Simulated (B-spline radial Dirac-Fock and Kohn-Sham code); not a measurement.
Model: Dirac-Fock (average of configuration) total-energy differences with a finite nucleus, the Breit interaction including its frequency dependence, and self-energy and vacuum-polarisation corrections. Program: a radial finite-basis atomic code. Free neutral atoms.

Question: Order these X-ray lines by photon energy, lowest first.
A. Fr Kα1
B. Fr Kβ2'
C. Es Kα2
D. Po Kβ3
E. No Kβ2'
F. Rn Kβ2'

Answer: A (86098.9 eV), D (89245.0 eV), F (97594.1 eV), B (100282.9 eV), C (112528.3 eV), E (147726.5 eV).

Values without a named source are computed, but for edge energies of neutral atoms, which are taken from tables.
